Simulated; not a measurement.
Program: an electronic-structure code. Geometries: PBE0-D4/def2-TZVP. ΔE: electronic, gas phase. CCSD(T)/CBS is the MP2 limit (def2-TZVPP, def2-QZVPP) plus CCSD(T) − MP2 in def2-TZVPP, frozen cores. This one scheme is used for every species. DFT in def2-TZVPP. For Ga outer-core shells are correlated without core-valence functions, which leaves a few kJ/mol of doubt a bond. Scalar relativity is left out up to krypton. One conformer a species, not always the lowest.

`N=[CH][GaH][OH]` + `BO` → `BOC=N` + `[OH][GaH2]`  (substitution at a C–Ga bond)

`N=[CH][GaH][OH]`:

Cartesian coordinates in Å:
```
N 0.204 0.666 1.713
C -0.310 -0.335 1.127
Ga -0.305 -0.651 -0.843
O 0.545 0.578 -1.824
H 0.637 1.316 1.052
H -0.790 -1.066 1.790
H -0.935 -1.811 -1.668
H 0.954 1.302 -1.346
```

`BO`:

Z-matrix (Å, degrees):
```
B
O 1 1.348
H 1 1.196 2 116.8
H 1 1.202 2 120.7 3 -180.0
H 2 0.961 1 113.5 3 180.0
```

`BOC=N`:

Cartesian coordinates in Å:
```
B 1.405 0.180 -0.474
O 0.521 -0.741 -0.002
C -0.782 -0.463 0.242
N -1.142 0.623 0.752
H 1.017 1.235 -0.873
H 2.547 -0.167 -0.498
H -1.417 -1.310 -0.025
H -2.150 0.642 0.877
```

`[OH][GaH2]`:

```xyz
5

O    -0.846   -0.951    0.084
Ga    0.199    0.472   -0.201
H    -0.517   -1.549    0.758
H     1.504    0.591    0.654
H    -0.339    1.438   -1.295
```

| level | ΔE (kJ/mol) |
| --- | --- |
| LDA (SPW92) | -4.8 |
| PBE-D4 | 9.9 |
| ωB97X-V | 4.0 |
| ωB97M-V | 7.8 |
| PBE | 9.0 |
| PBE0 | 5.9 |
| r2SCAN0 | 2.9 |
| HF/def2-QZVPP | -6.7 |

Task: What does CCSD(T)/CBS give? (Best estimate.)

Result: the program gave: +17.8 kJ/mol. The listed levels differ from it by -22.6, -7.9, -13.8, -10.0, -8.8, -11.9, -14.9, -24.5 kJ/mol.

Largest T1 diagnostic among the species: 0.015.

Leaving LDA and LC-ωPBE aside and taking each functional with its dispersion term where it has one, the values, not all of them listed here, spread over 14.3 kJ/mol, from B97M-V to BLYP-D4. LDA lies −13.8 kJ/mol from PBE without D4. At CCSD(T), def2-SVP lies −15.3 kJ/mol from the extrapolated value and def2-TZVPP −2.4 kJ/mol. In def2-TZVPP, CCSD(T) changes the Hartree–Fock value by +20.8 kJ/mol (the triples alone add +1.6 kJ/mol) and MP2 changes it by +21.5 kJ/mol.

CCSD(T)/CBS has its own doubt, a few kJ/mol and more with outer-core shells, so smaller differences from it don't rank the levels.

Wall-clock times of runs on species here (5 to 8 atoms): BLYP-D4/def2-TZVPP single point (4 runs), 0.65 to 2.5 s each on 2 threads; LC-wPBE/def2-TZVPP single point (3 runs), 1.6 to 3.2 s each on 2 threads; wB97X-V/def2-TZVPP single point (4 runs), 2.3 to 9 s each on 2 threads; wB97M-V/def2-TZVPP single point (4 runs), 2.7 to 13 s each on 2 threads; CCSD(T)/def2-QZVPP single point (2 runs), 4.3 to 37 s each on 2 threads, plus one NVIDIA H100 GPU for one of the runs; PBE0-D4/def2-TZVP vibrational analysis (4 runs), 13 s to 2.2 min each on 2 threads. The processor was Arm Neoverse V1 (where recorded). Some hosts and some GPUs were shared, so the times are rough. The program was a development build.
